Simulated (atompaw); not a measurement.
# vanadium: PAW (atompaw) pseudisation with PBE, scalar-relativistic reference atom.

Input for atompaw 4.2.0.5:

```
V 23
GGA-PBE scalarrelativistic loggrid 1500 logderivrange -2 5 176
4 4 3 0 0 0
4 0 1.5
4 1 0
3 2 3.5
0 0 0
c
c
c
v
c
c
v
v
2
2.75 2.40 2.10 1.70
y
3.25
n
y
2.05
n
y
2.55
n
custom rrkj vanderbiltortho gaussian
bessel
2.75
2.75
2.65
2.75
2.10
2.75
PWSCFOUT
UPFDX 0.0125d0 UPFXMIN -7.d0 UPFZMESH 23.d0
END
```

Command:

```bash
atompaw < V.input > V.log
```

Resulting log (summary file):

```
Completed calculations for V (AE)

 Exchange-correlation type: GGA, Perdew-Burke-Ernzerhof

 Radial integration grid is logarithmic
 r0 =   3.5730895E-04 h =   8.2181060E-03   n =      1500 rmax =   8.0000000E+01

 Scalar relativistic calculation

 AEatom converged in  34 iterations
   nz     =  23.00
   delta  =       2.520696845276E-15

 All Electron Orbital energies:
  n  l      occupancy      energy
  1  0      2.0000000E+00 -3.9414768E+02
  2  0      2.0000000E+00 -4.4120692E+01
  3  0      2.0000000E+00 -5.0113278E+00
  4  0      1.5000000E+00 -3.1170270E-01
  2  1      6.0000000E+00 -3.6811122E+01
  3  1      6.0000000E+00 -3.0923782E+00
  4  1      0.0000000E+00 -8.9618693E-02
  3  2      3.5000000E+00 -2.6500243E-01

 Total energy
   Total                    :    -1898.00644398841678

 ---
 Completed calculations for V (SC)

 Exchange-correlation type: GGA, Perdew-Burke-Ernzerhof

 Radial integration grid is logarithmic
 r0 =   3.5730895E-04 h =   8.2181060E-03   n =      1500 rmax =   8.0000000E+01

 Scalar relativistic calculation

 SCatom converged in   4 iterations
   nz     =  23.00
   delta  =       3.954455816476E-17

 Valence Electron Orbital energies:
  n  l      occupancy      energy
   4  0      1.5000000E+00 -3.1170270E-01
   4  1      0.0000000E+00 -8.9618693E-02
   3  2      3.5000000E+00 -2.6500243E-01

 Total energy
   Total                    :    -1898.00644399215230
   Valence                  :      -97.00520411327565

 PAW parameters:
       lmax =            2
         rc =    2.7524126374143512
        irc =         1090
   rc_shape =    2.4132392004095853
    rc_vloc =    2.1158558957481937
    rc_core =    1.7087266190663031
   Vloc: truncated form - Vps(r)=A.sin(qr)/r for r<rc
   Projector type: RRKJ pseudization + Vanderbilt ortho.
   Gaussian compensation charge shape with gausstol =   1.0000E-04

 Number of basis functions     6
 No.   n  nodes  l      Energy         Cp coeff         Occ
  1    4    3    0   -0.3117027E+00  0.1617352E+02  0.1500000E+01
  2  999    4    0    0.3250000E+01  0.1720304E+01  0.0000000E+00
  3    4    2    1   -0.8961869E-01  0.1998104E+03  0.0000000E+00
  4  999    3    1    0.2050000E+01  0.5967585E+00  0.0000000E+00
  5    3    0    2   -0.2650024E+00 -0.2484821E+01  0.3500000E+01
  6  999    1    2    0.2550000E+01  0.1678790E+01  0.0000000E+00

 Eigenvalues of overlap operator (in the basis of projectors):
    1        5.15564008E-02
    2        4.89926508E-01
    3        5.22233352E-01
    4        1.75211898E+02
    5        2.01164875E+02
    6        2.91817373E+02

 Orbital leakage outside PAW augmentation regions
   orb  is_core?  %out_of_sphere
   1 0    T           0.00
   2 0    T           0.00
   3 0    T           0.05
   4 0    F          67.21
   2 1    T           0.00
   3 1    T           0.24
   4 1    F          88.60
   3 2    F          11.00

 Summary of PAW energies
   Total valence energy     :    -97.00522001672181
   Smooth energy            :     12.44688898350647
   One center               :   -109.45210900022828
   Smooth kinetic           :      6.72288435274551
   Vloc energy              :      1.74466298555329
   Smooth exch-corr         :     -6.22271068114942
   One-center xc            :    -84.16528574274615
```

The run took about 3.1 s on one core of a shared server CPU.
